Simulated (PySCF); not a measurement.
Several structures and their simulated spectra, in scrambled order.

A. SMILES [C@@H]1(F)[C@H](OC=O)C=C1
B. SMILES ClC[C@]12C=C[C@@H]3[C@H](C=C1)[C@@H]32
C. SMILES Cc1nnc([SiH3])n1C(C)C

Spectrum 1. $^{1}$H NMR (500 MHz, computed): δ 4.57 (s, 3H), 4.36 (sept, 1H), 2.66 (s, 3H), 1.52 (d, 6H). $^{13}$C{$^{1}$H} NMR (computed): δ 154.0 (C), 151.8 (C), 51.0 (CH), 24.0 (CH3), 16.1 (CH3).

Spectrum 2. $^{1}$H NMR (500 MHz, computed): δ 8.15 (s, 1H), 6.77 (m, 1H), 6.73 (m, 1H), 6.05 (m, 1H), 5.71 (m, 1H). $^{13}$C{$^{1}$H} NMR (computed): δ 164.8 (CH), 152.9 (CH), 151.5 (CH), 93.8 (CH), 76.7 (CH).

Spectrum 3. $^{1}$H NMR (500 MHz, computed): δ 5.86 (d, 2H), 5.16 (m, 2H), 3.61 (s, 2H), 3.18 (m, 2H), 3.05 (m, 1H). $^{13}$C{$^{1}$H} NMR (computed): δ 138.9 (CH), 126.9 (CH), 69.4 (C), 54.7 (CH), 52.6 (CH2), 46.6 (CH).

PySCF calculation with NMR shieldings at PBE0/pcSseg-1/GIAO and GFN2-xTB geometry; no relativistic terms, a single conformation, no solvent model, equivalent nuclei averaged.

δ = σ(ref) − σ, references computed at the same level: $^{1}$H, $^{13}$C against TMS. Splittings of carbon signals by F and P are missing where no couplings were computed. Where no couplings were computed, multiplicities follow the n + 1 count of equivalent neighbours, and m marks all less simple cases (inequivalent or close neighbours, rings, F or P nearby). Shifts are as computed. Against solution values, carbons near 30 ppm lie about +3 ppm off and those near 130 ppm about +5 ppm; carbons on Cl a further +6 ppm. Of 1211 compounds with measured shifts, 218 miss one by over three times the rms of a fit or turn the order of signals round; such compounds aren't used in these exercises. Carbons bonded to Cl come out too deshielded.

Match each spectrum to its structure.

Results:

1–C, 2–A, 3–B.

- Spectrum 1 (C): 5 $^{13}$C signals; δC 51.0 is an sp3 CH bonded to N; δC 24.0 is a methyl carbon.
- Spectrum 2 (A): 5 $^{13}$C signals; δC 164.8 is an ester carbonyl carbon; δC 152.9 is an alkene CH.
- Spectrum 3 (B): 6 $^{13}$C signals; δC 138.9 is an alkene CH; δC 126.9 is an alkene CH.

Run times: 3 timed runs behind this (PBE0/pcSseg-1 NMR shielding; inputs of 13 to 23 atoms) took 14 to 72 s of wall time each, on one thread of Arm Neoverse V1 or Arm Neoverse V2 (where recorded). Some hosts were shared with other jobs.
